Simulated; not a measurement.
Reactions of `CC(C)[O][Ti]([OH])([OH])[O]C(C)C`.

Gas-phase electronic energies from the program, PBE0-D4/def2-TZVP geometries. CCSD(T)/CBS adds triple-zeta CCSD(T) − MP2 to the extrapolated MP2 energy (def2 sets, frozen cores). Functionals use def2-TZVPP. def2 core potentials past Kr. For Ga, Ge, In, Sn, Ti outer-core shells are correlated without core-valence functions, which leaves a few kJ/mol of doubt a bond. Scalar relativity is left out up to krypton. One conformer a species, not always the lowest.

| reaction | ωB97X-V (eV) | CCSD(T)/CBS(def2) (eV) |
| --- | --- | --- |
| `CC(C)[O][Ti]([OH])([OH])[O]C(C)C` + `C=CCN[SiH3]` → `C=CCN([SiH3])C(C)C` + `CC(C)[O][Ti]([OH])([OH])[OH]` | 0.11 | 0.12 |
| `CC(C)[O][Ti]([OH])([OH])[O]C(C)C` + `[OH][GaH][SH]` → `C[CH](C)[Ga]([OH])[SH]` + `CC(C)[O][Ti]([OH])([OH])[OH]` | -0.27 | -0.38 |
| `CC(C)[O][Ti]([OH])([OH])[O]C(C)C` → `CC(C)[O][Ti]([OH])([OH])[OH]` + `C=CC` | 0.99 | 0.89 |
| `CC(C)[O][Ti]([OH])([OH])[O]C(C)C` + `[OH][InH2]` → `CC(C)[O][InH2]` + `CC(C)[O][Ti]([OH])([OH])[OH]` | 0.17 | 0.19 |
| `CC(C)[O][Ti]([OH])([OH])[O]C(C)C` + `[OH][Sn][Cl]` → `CC(C)[O][Ti]([OH])([OH])[OH]` + `CC(C)[O][Sn][Cl]` | 0.05 | 0.08 |
| `CC(C)[O][Ti]([OH])([OH])[O]C(C)C` + `[OH][GeH2][F]` → `CC(C)[O][GeH2][F]` + `CC(C)[O][Ti]([OH])([OH])[OH]` | 0.10 | 0.14 |

Largest T1 diagnostic: 0.021, for `CC(C)[O][Ti]([OH])([OH])[OH]`.

Wall times of runs on species here: PBE0-D4/def2-TZVP vibrational analysis (8 runs), 16 s to 4.2 min each. They ran on 2 to 4 threads of AMD EPYC 7R13 or Arm Neoverse V2 (where recorded), plus one NVIDIA H100 GPU for 2 of the runs. Some shared hosts and GPUs; development build.
